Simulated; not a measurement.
The americium ion Am+, configuration [Rn] 5f7 6d0.5 7s0.5 (fractional occupations, a model configuration).

Method: Dirac Kohn-Sham, PBEsol, spin-unpolarised, spherical densities, point nucleus; open shells fill j = l - 1/2 first; computed with a radial shooting solver on a logarithmic mesh with Libxc functionals.

Energy parts (hartree):
| part | energy |
|---|---|
| total | -30513.4185 |
| kinetic | 38165.4876 |
| electron-nucleus | -79491.1755 |
| Hartree | 11313.3470 |
| exchange-correlation | -501.0776 |

Orbitals (lengths in bohr, moments of r in powers of bohr; r(90%) holds 90 % of the orbital's charge):
orbital	occ.	eigenvalue (hartree)	<r^2>	r(90%)
1s1/2	2	-4604.762	0.0002383	0.0242
2s1/2	2	-870.6545	0.003493	0.0852
2p1/2	2	-840.1478	0.002392	0.0737
2p3/2	4	-674.8953	0.003554	0.0878
3s1/2	2	-222.1125	0.02263	0.207
3p1/2	2	-208.2972	0.02028	0.199
3p3/2	4	-169.8965	0.02636	0.226
3d3/2	4	-148.3995	0.01970	0.201
3d5/2	6	-140.7575	0.02130	0.209
4s1/2	2	-57.73079	0.1043	0.435
4p1/2	2	-51.45993	0.1036	0.437
4p3/2	4	-41.28229	0.1305	0.489
4d3/2	4	-31.41471	0.1287	0.495
4d5/2	6	-29.56487	0.1371	0.510
4f5/2	6	-16.57203	0.1282	0.512
4f7/2	8	-16.07666	0.1323	0.519
5s1/2	2	-13.09714	0.4389	0.884
5p1/2	2	-10.60559	0.4738	0.924
5p3/2	4	-8.09906	0.5974	1.04
5d3/2	4	-4.47345	0.7450	1.18
5d5/2	6	-4.10123	0.7979	1.22
6s1/2	2	-2.05910	2.164	1.98
6p1/2	2	-1.34172	2.746	2.26
6p3/2	4	-0.95445	3.766	2.66
7s1/2	0.5	-0.31909	15.76	5.43
5f5/2	6	-0.30962	2.280	2.21
5f7/2	1	-0.26768	2.519	2.33
6d3/2	0.5	-0.24382	10.71	4.72
6d5/2	0	-0.22416	12.10	5.02

The highest occupied level is 6d3/2 at -6.635 eV. The density falls to 0.001 e/bohr^3 at r = 4.39 bohr.

Run on one thread of a shared host, so times are rough (Arm Neoverse N1): 0.33 s of CPU time, 0.33 s wall, 15 iterations on 2686 mesh points.
